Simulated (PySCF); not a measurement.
This PySCF input asks for the NMR shieldings of `C1=C[C@@H](C#C)[C@@H]1BCC`, C₈H₁₁B; the geometry comes from GFN2-xTB.

```python
import basis_set_exchange as bse
import numpy as np
from pyscf import gto, dft
from pyscf.prop import nmr

atoms = """
C     3.886384    1.147078    0.381582
C     2.841213    0.563996    0.330524
C     1.594744   -0.144401    0.227051
C     1.610119   -1.416188   -0.588503
C     0.790662   -0.949781   -1.522374
C     0.605789    0.403304   -0.887073
B    -0.775528    0.808358   -0.254976
C    -1.932544   -0.254828   -0.167207
C    -3.126410    0.108178    0.718254
H     4.800235    1.657894    0.443122
H     1.136328   -0.246427    1.214892
H     2.122472   -2.344867   -0.414591
H     0.368210   -1.364501   -2.419888
H     1.077448    1.207085   -1.457766
H    -0.899710    1.886657    0.188327
H    -2.297419   -0.434943   -1.185396
H    -1.531599   -1.222263    0.153643
H    -2.808045    0.247004    1.749206
H    -3.882594   -0.675046    0.698551
H    -3.584906    1.034371    0.379890
"""
names = dict.fromkeys(["C", "B", "H"], "pcSseg-1")
basis = {el: gto.basis.parse(bse.get_basis(n, elements=[el], fmt="nwchem")) for el, n in names.items()}
mol = gto.M(atom=atoms, basis=basis, charge=0, verbose=0)
mf = dft.RKS(mol, xc="PBE0")
mf.grids.level = 2
mf.grids.alignment = dft.numint.BLKSIZE   # the property module wants whole blocks of grid points
mf.conv_tol = 1e-9
mf.kernel()

calc = nmr.RKS(mf)   # GIAO
C = mf.mo_coeff
Co = C[:, mf.mo_occ > 0]
resp = mf.gen_response(singlet=True, hermi=2)
def vind(x):   # induced exchange potential for any number of trial vectors
    d = np.einsum("pi,xij,qj->xpq", C, 2 * x.reshape(-1, C.shape[1], Co.shape[1]), Co, optimize=True)
    return np.einsum("xpq,pi,qj->xij", resp(d - d.transpose(0, 2, 1)), C, Co, optimize=True).ravel()
mo1, _ = nmr.rhf.solve_mo1(calc, with_cphf=vind)
sigma = calc.kernel(mo1)
for i, s in enumerate(sigma):   # ppm
    print("%2d %-2s %9.2f" % (i, mol.atom_pure_symbol(i), np.trace(s) / 3))
```

Question: Give the expected output.

Answer: 
```
 0 C     109.66
 1 C      98.21
 2 C     155.72
 3 C      44.87
 4 C      32.32
 5 C     131.67
 6 B      10.84
 7 C     162.80
 8 C     172.72
 9 H      29.98
10 H      28.76
11 H      25.41
12 H      25.02
13 H      28.36
14 H      23.86
15 H      30.70
16 H      30.18
17 H      30.54
18 H      30.52
19 H      30.28
```

These numbers come from an equivalent density-fitted implementation of the same equations, which agrees with the script to about 0.01 ppm for H and up to a few tenths of a ppm for heavy atoms, so last digits may differ.

Size and cost of the density-fitted run: 208 basis functions, 41 s wall time on 1 thread of an Arm Neoverse V1, shared host; peak memory 0.93 GiB.
